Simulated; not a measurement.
Molecular dynamics of BBrH4O

The input (input.yaml):

```yaml
crystal:
  periodic: [false, false, false]
  atoms:
    - { symbol: B, position_ang: [0.016213, 0.038083, 0.173132] }
    - { symbol: O, position_ang: [-0.067815, -0.100492, 1.648225] }
    - { symbol: H, position_ang: [-0.992436, -0.251378, 1.925747] }
    - { symbol: H, position_ang: [1.124507, -0.140203, -0.272639] }
    - { symbol: H, position_ang: [-1.002715, -0.159671, -0.455415] }
    - { symbol: Br, position_ang: [0.101742, 2.440945, 0.507965] }
    - { symbol: H, position_ang: [0.068807, 1.228416, 1.612786] }
basis:
  gaussian: { orbitals: def2-SVP }
hamiltonian:
  xc: pbe
md:
  timestep: 0.5
  n_steps: 200
  ensemble: nve
  temperature: 300.0
  initial_velocities: maxwell_boltzmann
  seed: 11149
```

Command:

```bash
$ dft run input.yaml --threads 1 --pin off --max-ram 2048MiB --backend cpu --events-out ev --progress --plain --runs-dir out
```

It starts at the highest image of a converged band, a first-order saddle point between two minima.

Output, in part (one step line in 7, the closing report, with atoms numbered from 0):

```
md step     0: t =     0.00 fs  T =   300.0 K  F+E_penalty+E_count = -72810.41755268 eV  E_kin = 0.193890 eV  conserved = -72810.22366269 eV  (24 SCF iters)
md step     7: t =     3.50 fs  T =   223.1 K  F+E_penalty+E_count = -72810.36724800 eV  E_kin = 0.144197 eV  conserved = -72810.22305134 eV  (27 SCF iters)
md step    14: t =     7.00 fs  T =   257.9 K  F+E_penalty+E_count = -72810.38981107 eV  E_kin = 0.166689 eV  conserved = -72810.22312178 eV  (27 SCF iters)
md step    21: t =    10.50 fs  T =   350.6 K  F+E_penalty+E_count = -72810.44994122 eV  E_kin = 0.226593 eV  conserved = -72810.22334782 eV  (27 SCF iters)
md step    28: t =    14.00 fs  T =   491.1 K  F+E_penalty+E_count = -72810.54149334 eV  E_kin = 0.317385 eV  conserved = -72810.22410877 eV  (27 SCF iters)
md step    35: t =    17.50 fs  T =   406.5 K  F+E_penalty+E_count = -72810.48575340 eV  E_kin = 0.262728 eV  conserved = -72810.22302540 eV  (27 SCF iters)
md step    42: t =    21.00 fs  T =   592.1 K  F+E_penalty+E_count = -72810.60671620 eV  E_kin = 0.382681 eV  conserved = -72810.22403537 eV  (27 SCF iters)
md step    49: t =    24.50 fs  T =   787.7 K  F+E_penalty+E_count = -72810.73356248 eV  E_kin = 0.509084 eV  conserved = -72810.22447854 eV  (28 SCF iters)
md step    56: t =    28.00 fs  T =   852.1 K  F+E_penalty+E_count = -72810.77371316 eV  E_kin = 0.550692 eV  conserved = -72810.22302157 eV  (28 SCF iters)
md step    63: t =    31.50 fs  T =  1007.1 K  F+E_penalty+E_count = -72810.87435906 eV  E_kin = 0.650886 eV  conserved = -72810.22347317 eV  (27 SCF iters)
md step    70: t =    35.00 fs  T =   900.9 K  F+E_penalty+E_count = -72810.80622065 eV  E_kin = 0.582253 eV  conserved = -72810.22396791 eV  (27 SCF iters)
md step    77: t =    38.50 fs  T =   563.5 K  F+E_penalty+E_count = -72810.58796350 eV  E_kin = 0.364194 eV  conserved = -72810.22376989 eV  (27 SCF iters)
md step    84: t =    42.00 fs  T =   292.9 K  F+E_penalty+E_count = -72810.41224642 eV  E_kin = 0.189314 eV  conserved = -72810.22293230 eV  (27 SCF iters)
md step    91: t =    45.50 fs  T =   346.1 K  F+E_penalty+E_count = -72810.44696160 eV  E_kin = 0.223710 eV  conserved = -72810.22325139 eV  (27 SCF iters)
md step    98: t =    49.00 fs  T =   662.5 K  F+E_penalty+E_count = -72810.65249515 eV  E_kin = 0.428145 eV  conserved = -72810.22435047 eV  (27 SCF iters)
md step   105: t =    52.50 fs  T =   930.2 K  F+E_penalty+E_count = -72810.82547395 eV  E_kin = 0.601215 eV  conserved = -72810.22425928 eV  (27 SCF iters)
md step   112: t =    56.00 fs  T =   945.3 K  F+E_penalty+E_count = -72810.83431886 eV  E_kin = 0.610918 eV  conserved = -72810.22340076 eV  (25 SCF iters)
md step   119: t =    59.50 fs  T =   811.9 K  F+E_penalty+E_count = -72810.74805048 eV  E_kin = 0.524752 eV  conserved = -72810.22329894 eV  (27 SCF iters)
md step   126: t =    63.00 fs  T =   707.7 K  F+E_penalty+E_count = -72810.68146118 eV  E_kin = 0.457392 eV  conserved = -72810.22406941 eV  (27 SCF iters)
md step   133: t =    66.50 fs  T =   506.7 K  F+E_penalty+E_count = -72810.55103635 eV  E_kin = 0.327470 eV  conserved = -72810.22356665 eV  (27 SCF iters)
md step   140: t =    70.00 fs  T =   407.5 K  F+E_penalty+E_count = -72810.48699386 eV  E_kin = 0.263350 eV  conserved = -72810.22364410 eV  (27 SCF iters)
md step   147: t =    73.50 fs  T =   332.1 K  F+E_penalty+E_count = -72810.43807768 eV  E_kin = 0.214639 eV  conserved = -72810.22343876 eV  (27 SCF iters)
md step   154: t =    77.00 fs  T =   294.9 K  F+E_penalty+E_count = -72810.41452964 eV  E_kin = 0.190573 eV  conserved = -72810.22395625 eV  (28 SCF iters)
md step   161: t =    80.50 fs  T =   197.7 K  F+E_penalty+E_count = -72810.35120922 eV  E_kin = 0.127798 eV  conserved = -72810.22341130 eV  (28 SCF iters)
md step   168: t =    84.00 fs  T =   282.0 K  F+E_penalty+E_count = -72810.40590397 eV  E_kin = 0.182289 eV  conserved = -72810.22361537 eV  (27 SCF iters)
md step   175: t =    87.50 fs  T =   338.5 K  F+E_penalty+E_count = -72810.44164497 eV  E_kin = 0.218769 eV  conserved = -72810.22287574 eV  (28 SCF iters)
md step   182: t =    91.00 fs  T =   427.6 K  F+E_penalty+E_count = -72810.49923762 eV  E_kin = 0.276370 eV  conserved = -72810.22286783 eV  (27 SCF iters)
md step   189: t =    94.50 fs  T =   707.5 K  F+E_penalty+E_count = -72810.68196320 eV  E_kin = 0.457270 eV  conserved = -72810.22469365 eV  (27 SCF iters)
md step   196: t =    98.00 fs  T =   773.2 K  F+E_penalty+E_count = -72810.72360936 eV  E_kin = 0.499695 eV  conserved = -72810.22391461 eV  (27 SCF iters)
md step   200: t =   100.00 fs  T =   827.3 K  F+E_penalty+E_count = -72810.75858401 eV  E_kin = 0.534674 eV  conserved = -72810.22391026 eV  (25 SCF iters)
Total energy: -72810.75861376 eV, -2675.7460261508 hartree
Atom 0 at     0.100923     0.332378     0.205496 Å, force     0.875612     0.435660    -0.379376 eV/Å
Atom 1 at    -0.160939    -0.231234     1.734667 Å, force     1.570879    -0.672629     1.051872 eV/Å
Atom 2 at    -0.414947     0.565097     2.232812 Å, force    -0.642950     0.830733     0.081553 eV/Å
Atom 3 at     1.223399    -0.028006    -0.219832 Å, force    -0.569308     0.162032     0.581018 eV/Å
Atom 4 at    -0.839675    -0.140587    -0.382313 Å, force    -0.308350     0.302220    -0.166979 eV/Å
Atom 5 at     0.090887     2.436993     0.472457 Å, force    -0.128587    -1.133388     0.003304 eV/Å
Atom 6 at     0.659461    -0.486989     2.275396 Å, force    -0.797296     0.075372    -1.171392 eV/Å
Dipole moment:     0.117365    -0.514061     0.883936 e Å
```

The run went to its last step. The conserved energy stayed within 0.17 meV per atom of its start (net change -0.035 meV per atom), so the integration is sound. The kinetic energy rose, since the run started high on the potential surface and went downhill. A run of 0.1 ps of so small a system gives no equilibrium averages. The orbitals stay closed-shell, which can raise the energy where a bond breaks towards radicals; this wasn't checked here.

Between its relaxed ends the band would form B1–Br6, O2–H7 and break Br6–H7. These pairs go: B1–Br6 2.43 → 2.12 Å, O2–H7 1.34 → 1.02 Å, Br6–H7 1.64 → 3.48 Å. In the last frame they stand as after the step (other bonds may differ from the relaxed reactants and products). It ends as one piece, BBrH4O. Pairs count as bonded within 1.25 times the sum of covalent radii (0.12 Å more for H–H).

Last frame:

```xyz
7
Properties=species:S:1:pos:R:3
B 0.101 0.332 0.205
O -0.161 -0.231 1.735
H -0.415 0.565 2.233
H 1.223 -0.028 -0.220
H -0.840 -0.141 -0.382
Br 0.091 2.437 0.472
H 0.659 -0.487 2.275
```

The run took 9.8 min on 1 thread of Arm Neoverse N1, with other jobs on the host, peak memory 0.14 GiB.
